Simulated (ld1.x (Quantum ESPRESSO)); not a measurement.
Fr (Z = 87): TM pseudisation with revPBE, scalar-relativistic reference atom.

ld1.x (Quantum ESPRESSO) 7.5 input, shortened:

```
&input
   title='Fr', zed=87., rel=1, dft='REVPBE', iswitch=3,
   config='[Rn] 5f-2 6d-2 7s1 7p0'
 /
 &inputp
   pseudotype=2, tm=.true., lloc=1,
   nlcc=.false.
 /
4
7S  1  0   1.00   0.00  4.00  4.00  0.0
6D  3  2  -2.00   0.45  3.30  3.30  0.0
5F  4  3  -2.00  -0.20  3.70  3.70  0.0
6P  2  1   6.00   0.00  2.00  2.00  0.0
 &test
   configts(1)='6p6 7s1 7p0'
 /
```

All-electron outer shells of the reference configuration (revPBE, scalar-relativistic, ld1.x):

```tsv
shell	level (eV)	outermost node (bohr)	outermost maximum (bohr)
6s	-28.44	0.88	1.58
6p	-12.20	1.01	1.93
7s	-2.10	2.12	4.64
7p	-0.61	2.81	7.18
```

Results:

```json
{
 "Cutoffs needed": "30 Ry and 40 Ry (the cutoffs (Ry, on a coarse ladder) from which the occupation-weighted sum of valence levels, in a spherical-Bessel basis at the reference potential, stays within 10 and 1 mRy of its value at 400 Ry)",
 "Ghost test": "no extra level below or beside the all-electron valence levels (s, d, f, p tested) (spherical-Bessel basis up to 400 Ry, 20 bohr box)",
 "Configuration tests": "1 of 4 tests not solved or not reliable; not counted: 6p6 7s0 7p1 (solver errors, printed error -1.1 eV)"
}
```

Generation and tests took about 4.4 s on one core of a shared server CPU.
